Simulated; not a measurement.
Start from `N[SiH](F)[SiH2]O` and change one atom or group to get `N[SiH](F)[CH2][AlH2]`.

PBE0-D4/def2-TZVP geometries, multiplicity 1. Each molecule was computed in one conformer, which needn't be the lowest. `N[SiH](F)[CH2][AlH2]` holds a close contact that its SMILES doesn't draw: Al···F 2.03 Å.

```tsv
property	`N[SiH](F)[SiH2]O`
HOMO–LUMO gap (B3LYP/def2-TZVPP) / eV	6.94
HOMO–LUMO gap (ωB97M-V/def2-TZVPP) / eV	11.14
HOMO energy (PBE/def2-TZVPP) / eV	-6.47
HOMO–LUMO gap (PBE0/def2-TZVPP) / eV	7.34
HOMO–LUMO gap (PBE/def2-TZVPP) / eV	5.20
HOMO energy (PBE0/def2-TZVPP) / eV	-7.75
```

Question: What does the change do to each property? (Best estimate.)

Answer: Computed: 
| property | `N[SiH](F)[CH2][AlH2]` | shift |
| --- | --- | --- |
| HOMO–LUMO gap (B3LYP/def2-TZVPP) / eV | 6.97 | 0.03 |
| HOMO–LUMO gap (ωB97M-V/def2-TZVPP) / eV | 11.13 | -0.01 |
| HOMO energy (PBE/def2-TZVPP) / eV | -6.31 | 0.16 |
| HOMO–LUMO gap (PBE0/def2-TZVPP) / eV | 7.40 | 0.06 |
| HOMO–LUMO gap (PBE/def2-TZVPP) / eV | 5.38 | 0.18 |
| HOMO energy (PBE0/def2-TZVPP) / eV | -7.53 | 0.22 |

With PBE0 the HOMO rises by 0.22 eV and the LUMO rises by 0.29 eV, so the gap widens by about 0.07 eV. PBE moves the HOMO by 0.16 eV and ωB97M-V by 0.14 eV.

B3LYP here is the variant with VWN-RPA as its local correlation; programs differ in this.

Positive LUMOs are unbound, so they and the gaps depend on the basis.

Wall times of runs on species here (11 to 12 atoms): PBE0-D4/def2-TZVPP single point (2 runs), 1.3 to 2.2 s each; wB97M-V/def2-TZVPP single point (2 runs), 4.3 to 7 s each; B97M-V/def2-TZVPP single point, 11 s; PBE0-D4/def2-TZVP relaxation (2 runs), 16 to 64 s each; PBE0-D4/def2-TZVP vibrational analysis, 2.5 min. They ran on 4 threads of AMD EPYC 9R45 or Intel Xeon 6975P-C (where recorded). Some hosts were shared with other jobs. The program was a development build.
